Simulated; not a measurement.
Species: Pa2+. Configuration: [Rn] 5f2 6d1.

All-electron calculation, scalar-relativistic Kohn-Sham, SCAN, spin-polarised, spherical densities, finite nucleus; open shells are filled with parallel spins first (spin-orbit coupling, left out, can overturn this in heavy ions); meta-GGA in the generalised Kohn-Sham scheme; Fermi nuclear charge, rms radius 5.6995 fm. Program: a radial shooting solver on a logarithmic mesh with Libxc functionals.

Energy parts (hartree):
part                       energy
total                 -27194.0725
kinetic                31802.3191
electron-nucleus      -68635.9381
Hartree                10103.3983
exchange-correlation    -463.8519

Orbitals (lengths in bohr, moments of r in powers of bohr; <r^-3> diverges for s and p1/2; r(max) is where P^2 peaks):
| orbital | occ. | eigenvalue (hartree) | <1/r> | <r^-3> | r(max) |
|---|---|---|---|---|---|
| 1s up | 1 | -4153.597 | 120.2 | - | 0.008288 |
| 1s down | 1 | -4153.598 | 120.2 | - | 0.008288 |
| 2s up | 1 | -775.1022 | 28.36 | - | 0.04909 |
| 2s down | 1 | -775.1016 | 28.36 | - | 0.04909 |
| 2p up | 3 | -646.6264 | 23.82 | 45370 | 0.04184 |
| 2p down | 3 | -646.6258 | 23.82 | 45370 | 0.04184 |
| 3s up | 1 | -195.8812 | 10.47 | - | 0.1388 |
| 3s down | 1 | -195.8758 | 10.47 | - | 0.1388 |
| 3p up | 3 | -159.9547 | 9.187 | 10970 | 0.1413 |
| 3p down | 3 | -159.9485 | 9.187 | 10970 | 0.1413 |
| 3d up | 5 | -128.0853 | 8.526 | 1228 | 0.1157 |
| 3d down | 5 | -128.0798 | 8.526 | 1228 | 0.1157 |
| 4s up | 1 | -50.18920 | 4.558 | - | 0.3096 |
| 4s down | 1 | -50.18404 | 4.557 | - | 0.3096 |
| 4p up | 3 | -38.40075 | 4.027 | 2864 | 0.3301 |
| 4p down | 3 | -38.39590 | 4.027 | 2864 | 0.3301 |
| 4d up | 5 | -26.27498 | 3.635 | 292.2 | 0.3335 |
| 4d down | 5 | -26.26909 | 3.635 | 292.2 | 0.3335 |
| 4f up | 7 | -13.40437 | 3.286 | 64.68 | 0.2912 |
| 4f down | 7 | -13.39552 | 3.286 | 64.69 | 0.2912 |
| 5s up | 1 | -11.43936 | 2.035 | - | 0.6469 |
| 5s down | 1 | -11.42348 | 2.036 | - | 0.6469 |
| 5p up | 3 | -7.83693 | 1.762 | 658.3 | 0.7185 |
| 5p down | 3 | -7.81313 | 1.764 | 660.4 | 0.7177 |
| 5d up | 5 | -3.95992 | 1.455 | 54.41 | 0.8137 |
| 5d down | 5 | -3.91941 | 1.459 | 54.82 | 0.8121 |
| 5f up | 2 | -0.57164 | 0.8701 | 4.782 | 1.115 |
| 6s up | 1 | -2.18133 | 0.8723 | - | 1.379 |
| 6s down | 1 | -2.15769 | 0.8628 | - | 1.387 |
| 6p up | 3 | -1.31635 | 0.6946 | 106.1 | 1.656 |
| 6p down | 3 | -1.29001 | 0.6978 | 106.8 | 1.645 |
| 6d up | 1 | -0.53074 | 0.4555 | 4.817 | 2.351 |

The highest occupied level is 6d up at -14.442 eV. For comparison, the ionisation energy in NIST's Atomic Spectra Database is 18.6 eV (semi-empirical). In exact Kohn-Sham theory the highest level is minus the ionisation energy, but local and semilocal functionals leave it too shallow, through self-interaction and a potential that decays too fast; potentials with the right tail come closer. The spin density at the nucleus is 23.23 e/bohr^3 (1s 0.09, 2s -0.74, 3s -4.09, 4s 3.60, 5s -8.08, 6s 32.45). Spin moment in Bohr magnetons: 3. The electron density at the nucleus is 6.295e+06 e/bohr^3 (large components only). The density falls to 0.001 e/bohr^3 at r = 4.07 bohr.

Empty levels of this run are not shown, since the potential may be unsettled where no density lies.

Time and hardware: the run behind this needed 0.46 s on one thread (processor not recorded).
